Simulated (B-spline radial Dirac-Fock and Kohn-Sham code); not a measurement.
## Binding energies of Md⁹⁵⁺

System: the Md⁹⁵⁺ ion in the configuration [He] 2s2 2p2; nuclear rms radius 5.8921 fm (A = 258).

The computed values come from a B-spline atomic structure program: Dirac-Fock energy differences between relaxed states, corrected for Breit and QED terms. The model has no electron correlation. Energies are counted from the vacuum level.

All terms are in eV, carry their sign (relaxation lowers the binding energy) and add up to the binding energy; ⟨r⟩ is the mean radius of the orbital in the initial state.

```tsv
subshell	−ε (Koopmans)	relaxation	Gaunt	retardation	QED	binding energy	⟨r⟩ (bohr)
K (1s)	159913.8	-16.02	-573.59	24.57	-363.51	158985.3	0.012
L1 (2s)	40153.0	-1.54	-73.80	5.90	-68.45	40015.1	0.047
L2,3 (2p)	35309.2	-1.57	-82.06	19.26	-11.34	35233.5	0.048
```

For the deepest level, K (1s), the Breit terms make up -0.345 % of the binding energy, QED -0.229 % and orbital relaxation -0.010 %.

Going to the tabulated ground configuration of the next ion removes an electron from L2,3 (2p), computed at 35233.5 eV. NIST lists 39500 ± 400 eV as the ionisation energy of this species (theoretical), +4266.52 eV from the computed value. Where a p, d or f shell is open in either ion the computed value averages over both j values and all terms, while the table refers to the lowest levels; that difference holds spin-orbit splitting (largest in heavy or highly charged ions), term energies where several electrons share open shells, and correlation, and it can reach 10 % or more.
